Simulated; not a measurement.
Z-matrix (Å, degrees):
```
Si
O 1 1.6842
Si 2 1.6732 1 117.54
O 3 1.6769 2 105.60 1 -55.75
O 3 1.6770 2 105.56 1 55.61
Si 5 1.6770 3 116.89 2 -55.61
O 6 1.6732 5 105.56 3 55.61
O 6 1.6769 7 105.60 1 55.75
Si 4 1.6772 3 116.86 2 55.58
O 9 1.6722 4 105.56 3 -55.54
H 6 1.4646 7 113.32 1 -179.91
H 3 1.4646 2 113.32 1 179.91
H 9 1.4647 10 113.42 1 180.00
C 1 1.8476 2 114.28 3 179.14
H 14 1.1058 1 105.47 2 60.43
C 14 1.5379 15 108.82 1 118.52
H 16 1.1010 14 111.72 15 -57.70
H 16 1.1021 17 107.74 14 122.11
H 16 1.1024 17 108.01 18 116.01
C 14 1.5379 15 108.82 16 122.97
H 20 1.1010 14 111.72 15 57.71
H 20 1.1021 21 107.74 14 -122.11
H 20 1.1024 21 108.01 22 -116.02
```
Charge 0, multiplicity 1.

Level of theory: the program with frozen-core CCSD(T)/def2-SVP // B3LYP-D3(BJ)/def2-SVP.

```json
{
  "HF energy": "-1724.13413 Ha",
  "MP2 correlation energy": "-1.85934 Ha"
}
```

Task: Estimate the CCSD correlation energy, the (T) correction, the total energy and the T1 diagnostic.

Result: 
```yaml
CCSD correlation energy: -1.93327 Ha
"(T) correction": -0.05387 Ha
CCSD(T) total energy: -1726.12126 Ha
T1 diagnostic: 0.013
```
